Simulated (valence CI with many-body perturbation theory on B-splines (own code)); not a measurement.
## Es LXXXIV: calculated level list

Computed by configuration interaction combined with many-body perturbation theory (CI+MBPT): six valence electrons over a frozen Dirac-Fock core [Ne], a basis of 9 s, 9 p, 8 d, 6 f, 3 g, 1 h functions for each j, with the one-electron correlation potential Σ1, the two-electron term Σ2, the three-electron term Σ3, Breit, model QED; selected CI, second order for the rest, scaled by the run's own slope (own B-spline code, finite nucleus).

No measured spectrum was set against this ion. As an estimate, large intervals hold to a few tenths of a per cent, small ones and those within an open d or f shell to about a per cent. Among the levels kept, up to 1400 cm⁻¹ of a level comes from second order outside the variational space, and about a tenth of that is noise between levels of different J, which matters for small intervals.

Levels 46 to 59 of 59, with energies above the lowest level, (3s^2 3p1/2^2 3p3/2^2) J=2. "Leading %" is the weight of the configuration and term that name the level; weights of strongly mixed levels are sums over their largest components and can fall short, so below about 35 % the name and the second component can differ from the true leading terms, or belong to a minority configuration. In the jj column 3d3/2^4 stands for four electrons in 3d with j = 3/2. Lifetimes count E1, E2, E3, M1 and M2 decay at the calculated energies, and are blank where another channel may lead or the interval is too uncertain; long ones can be off by a factor of two.

```
No.  Configuration  Term  J  E (eV)  Leading %     Second component  Lifetime                        Leading jj
 46      3s 3p4 3d    3D  1  2172.4         31  27 % 3s2 3p2 3d2 5F    232 fs   3s^2 3p1/2 3p3/2 3d3/2^2 (50 %)
 47      3s 3p4 3d    3P  0  2172.6         54  11 % 3s2 3p2 3d2 3P   93.0 fs   3s 3p1/2^2 3p3/2^2 3d3/2 (71 %)
 48      3s 3p4 3d    3G  3  2174.3         17  16 % 3s2 3p2 3d2 3G   83.4 fs   3s 3p1/2^2 3p3/2^2 3d3/2 (54 %)
 49     3s2 3p3 3d   3D°  2  2180.5         43  40 % 3s2 3p3 3d 3P°   8.77 ps  3s^2 3p1/2 3p3/2^2 3d5/2 (100 %)
 50      3s 3p4 3d    3D  2  2184.0         28    15 % 3s 3p4 3d 1D   86.5 fs   3s 3p1/2^2 3p3/2^2 3d3/2 (82 %)
 51     3s2 3p3 3d   1F°  3  2189.5         36  33 % 3s2 3p3 3d 3F°   47.6 ps  3s^2 3p1/2 3p3/2^2 3d5/2 (100 %)
 52     3s2 3p3 3d   3D°  2  2194.4         48  16 % 3s2 3p3 3d 1D°    397 fs   3s^2 3p1/2 3p3/2^2 3d5/2 (99 %)
 53     3s2 3p3 3d   3S°  1  2196.6         41  30 % 3s2 3p3 3d 1P°    312 fs   3s^2 3p1/2 3p3/2^2 3d5/2 (98 %)
 54    3s2 3p2 3d2    5G  3  2198.1         23  15 % 3s2 3p2 3d2 3F   30.3 fs   3s^2 3p1/2 3p3/2 3d3/2^2 (74 %)
 55    3s2 3p2 3d2    3H  4  2199.5         36  17 % 3s2 3p2 3d2 1G   75.0 fs   3s^2 3p1/2 3p3/2 3d3/2^2 (94 %)
 56     3s2 3p3 3d   1F°  3  2206.0         45  23 % 3s2 3p3 3d 3D°    322 fs   3s^2 3p1/2 3p3/2^2 3d5/2 (99 %)
 57     3s2 3p3 3d   3P°  2  2206.9         48  37 % 3s2 3p3 3d 1D°    275 fs   3s^2 3p1/2 3p3/2^2 3d5/2 (98 %)
 58      3s 3p4 3d    3D  1  2209.6         20  19 % 3s2 3p2 3d2 5F   23.0 fs   3s 3p1/2^2 3p3/2^2 3d3/2 (56 %)
 59      3s 3p4 3d    3D  2  2215.3         16    12 % 3s 3p4 3d 3F   17.0 fs   3s 3p1/2^2 3p3/2^2 3d3/2 (63 %)
```

Run time: the run behind this took 12 min on one thread of Intel Xeon at 2.3 GHz. The host was shared with other jobs.
